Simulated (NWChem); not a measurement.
System meant: CH4N2OSi; SMILES N[Si@H]1N=CO1

The following NWChem deck was run.

```
start job
memory heap 200 mb stack 900 mb global 1100 mb
geometry units angstroms noautosym nocenter noautoz
  N     -0.087440     1.845154    -0.511974
  Si    -0.172548     0.402708     0.364771
  N     -1.033126    -0.979840    -0.337566
  C      0.114476    -1.554408    -0.269520
  O      1.133022    -0.784305     0.184256
  H      0.087910     2.743727    -0.081135
  H     -0.065856     1.877721    -1.524008
  H     -0.358353     0.731778     1.796332
  H      0.356773    -2.598186    -0.528572
end
basis spherical
  * library def2-svp
end
dft
  xc xtpss03 ctpss03
  iterations 150
end
property
  shielding
end
task dft property
```

End of the output:

```
 Vector   26  Occ=0.000000D+00  E= 2.737041D-02
              MO Center= -6.0D-02,  1.8D+00, -5.1D-01, r^2= 5.0D+00
   Bfn.  Coefficient  Atom+Function         Bfn.  Coefficient  Atom+Function
  ----- ------------  ---------------      ----- ------------  ---------------
     3      1.350994  1 N  s                 81     -0.796847  7 H  s
    76     -0.757835  6 H  s                 18     -0.613375  2 Si s
    86      0.477480  8 H  s                 26     -0.396214  2 Si py
    49     -0.295281  4 C  s                  2      0.265603  1 N  s
    91      0.197314  9 H  s                  1      0.139123  1 N  s

 center of mass
 --------------
 x =  -0.02151047 y =  -0.10816681 z =  -0.04977400

 moments of inertia (a.u.)
 ------------------
         496.048477277651          26.834123640917         -21.238021736194
          26.834123640917         189.475522675825           8.225173394440
         -21.238021736194           8.225173394440         569.654610927835

     Multipole analysis of the density
     ---------------------------------

     L   x y z        total         alpha         beta         nuclear
     -   - - -        -----         -----         ----         -------
     0   0 0 0      0.000000    -23.000000    -23.000000     46.000000

     1   1 0 0      0.353668      0.638048      0.638048     -0.922428
     1   0 1 0      1.003306      1.588943      1.588943     -2.174580
     1   0 0 1     -0.125564      1.184854      1.184854     -2.495272

     2   2 0 0    -31.464392    -48.868268    -48.868268     66.272145
     2   1 1 0     -0.898449      7.165166      7.165166    -15.228781
     2   1 0 1     -1.324557     -5.339262     -5.339262      9.353968
     2   0 2 0    -20.711842   -136.381126   -136.381126    252.050411
     2   0 1 1     -0.692731      1.938568      1.938568     -4.569866
     2   0 0 2    -24.999639    -32.208731    -32.208731     39.417823

          -----------------------------------------
          Chemical Shielding Tensors (GIAO, in ppm)
          -----------------------------------------

 ------------------------------------------------------------------------
  xtpss03: d2 not coded                    0
 ------------------------------------------------------------------------
 ------------------------------------------------------------------------
  current input line :
    24: task dft property
 ------------------------------------------------------------------------
 ------------------------------------------------------------------------
 This error has not yet been assigned to a category
 ------------------------------------------------------------------------
 For more information see the NWChem manual at https://nwchemgit.github.io

0: xtpss03: d2 not coded:Received an Error in Communication
```

**Question.** What is wrong, and how is it mended?

**Answer.** The program stopped with an error. Cause: this functional's second derivatives, which shieldings need, aren't coded here; the fix takes a hybrid GGA instead. This input runs:
```
start job
memory heap 200 mb stack 900 mb global 1100 mb
geometry units angstroms noautosym nocenter noautoz
  N     -0.087440     1.845154    -0.511974
  Si    -0.172548     0.402708     0.364771
  N     -1.033126    -0.979840    -0.337566
  C      0.114476    -1.554408    -0.269520
  O      1.133022    -0.784305     0.184256
  H      0.087910     2.743727    -0.081135
  H     -0.065856     1.877721    -1.524008
  H     -0.358353     0.731778     1.796332
  H      0.356773    -2.598186    -0.528572
end
basis spherical
  * library def2-svp
end
dft
  xc pbe0
  iterations 150
end
property
  shielding
end
task dft property
```
It converges to -514.14007 Ha (PBE0/def2-SVP, GIAO).
